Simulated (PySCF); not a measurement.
PySCF was given this input:
```python
from pyscf import gto, scf, dft

mol = gto.M(
    atom='''
Sb    0.004843   -0.000785    0.619287
Cl   -1.760197   -0.965587   -0.606784
Cl    0.035972    2.004188   -0.617068
Cl    1.709696   -1.036248   -0.634009
''',
    basis='def2-tzvp',
    ecp={'Sb': 'def2-tzvp'},
    charge=0,
    spin=0,
    verbose=5,
)

mf = dft.RKS(mol)
mf.xc = 'pbe'
mf = mf.density_fit(auxbasis='def2-universal-jkfit')
mf.kernel()
mf.analyze()
```

Problem. What does this run give for the HOMO energy, number of basis functions, nuclear repulsion energy, dipole moment, HOMO-LUMO gap, total energy?

Solution. 
| Item | Value |
|---|---|
| HOMO energy | -7.55 eV |
| number of basis functions | 161 |
| nuclear repulsion energy | 395.6865 Eh |
| dipole moment | 2.85 D |
| HOMO-LUMO gap | 4.69 eV |
| total energy | -1620.4644 Eh |
